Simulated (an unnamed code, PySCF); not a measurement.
C2H3BF2O, SMILES CC(=O)B(F)F. Atoms are numbered in the order given.

```xyz
9

C     -1.9386    -0.0438    -0.0961
C     -0.5579    -0.4786     0.3380
O     -0.3733    -1.3261     1.1872
B      0.7248     0.2158    -0.3597
F      1.9467    -0.1257    -0.0194
F      0.5636     1.1437    -1.2890
H     -2.0634    -0.2126    -1.1787
H     -2.0617     1.0394     0.0702
H     -2.7023    -0.6011     0.4635
```
Charge 0, spin multiplicity 1.

The structure is a stationary point at ωB97X-D3(BJ)/def2-SVP. This is a generated structure with no PubChem entry under its InChIKey; it may be hypothetical. One conformer was computed; it need not be the lowest.

Two levels are set side by side: PBE-D3(BJ)/def2-SVP (unnamed code) and ωB97X-D3(BJ)/def2-SVP (PySCF). Each level has its own optimised geometry; the coordinates shown are those of the second. Frequencies come from the Hessian of PySCF at each geometry. Differences are taken from unrounded values.

```csv
quantity,ωB97X-D3(BJ),PBE-D3(BJ),PBE-D3(BJ) minus ωB97X-D3(BJ)
mean bond length (Å),1.285,1.293,0.007
bond C1–C2 (Å),1.511,1.513,0.002
bond C2–O3 (Å),1.214,1.226,0.013
bond C2–B4 (Å),1.617,1.620,0.003
bond B4–F5 (Å),1.314,1.321,0.008
bond B4–F6 (Å),1.323,1.331,0.008
bond C1–H7 (Å),1.103,1.111,0.009
bond C1–H8 (Å),1.103,1.111,0.009
bond C1–H9 (Å),1.099,1.106,0.007
highest harmonic wavenumber (cm⁻¹),3199,3100,-99
mean harmonic wavenumber (cm⁻¹),1185,1135,-50
zero-point energy (kcal/mol),35.58,34.08,-1.51
```

GGA bonds tend to be longer and softer than those of functionals with exact exchange. Differences between two approximate levels are no errors against the true value.
